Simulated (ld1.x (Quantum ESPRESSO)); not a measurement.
# Which change was made? (Fr, RRKJ)

```json
{
 "Element": "francium",
 "Generator": "ld1.x (Quantum ESPRESSO) 7.5",
 "Type": "norm-conserving RRKJ (Kleinman–Bylander form)",
 "Functional": "LDA (PZ)",
 "Relativity": "fully relativistic",
 "Frozen core": "[Xe] 4f14 5d10 6s2",
 "Valence charge": "7",
 "Reference configuration": "6p6 6d0 7s0 7p1",
 "Partial waves": "6p (bound): rc 3.45 bohr; 6d (bound, empty): rc 4.20 bohr; 7s (bound, empty): rc 4.10 bohr",
 "Local potential": "the s channel",
 "Core correction": "none",
 "rho0": "0.001"
}
```

Open shells are filled in proportion to 2j + 1 (rel_dist='average').

Occupied shells without a wave of their own: 7p. They enter only through the test configuration that unscreens the potential.

Cutoffs, loose and tight: the cutoffs (Ry, on a coarse ladder) from which the occupation-weighted sum of valence levels, in a spherical-Bessel basis at the reference potential, stays within 10 and 1 mRy of its value at 400 Ry. They do not see the model core or the augmentation charge, which bear on the density cutoff. Test errors are all-electron minus pseudo excitation energies from the reference, over the configurations 6p6 6d0 7s1 7p0; 6p6 6d0 7s0 7p0; 6p6 6d0 7s0.5 7p0; 6p6 6d0.5 7s0.5 7p0; 6p5 6d0 7s1 7p0; 6p6 6d1 7s0 7p0; variants that change the core or the reference have their own tests.

The base gives: outcome: generated, misses its reference levels by 0.18 eV; cutoff, loose: 8 Ry; cutoff, tight: 10 Ry; bound ghosts: none; largest test error (meV): +199.

Question: After one change the result is: outcome: generated, misses its reference levels by 0.19 eV; cutoff, loose: 6 Ry; cutoff, tight: 8 Ry; bound ghosts: none; largest test error (meV): +311. Which change was it?
A. all radii scaled by about 1.31 (s 5.38, p 4.52, d 5.52 bohr)
B. all radii scaled by about 0.76 (s 3.10, p 2.62, d 3.18 bohr)
C. all radii scaled by about 0.92 (s 3.76, p 3.16, d 3.84 bohr)

Answer: A. The others give: all radii scaled by about 0.76 (s 3.10, p 2.62, d 3.18 bohr) → outcome: generated; cutoff, loose: 18 Ry; cutoff, tight: 25 Ry; bound ghosts: none; largest test error (meV): +474 | all radii scaled by about 0.92 (s 3.76, p 3.16, d 3.84 bohr) → outcome: generated, misses its reference levels by 0.18 eV; cutoff, loose: 10 Ry; cutoff, tight: 15 Ry; bound ghosts: none; largest test error (meV): +193.

Timing: 4 timed runs behind this took 1.8 to 2.6 s of wall time each, on one thread (processor not recorded).
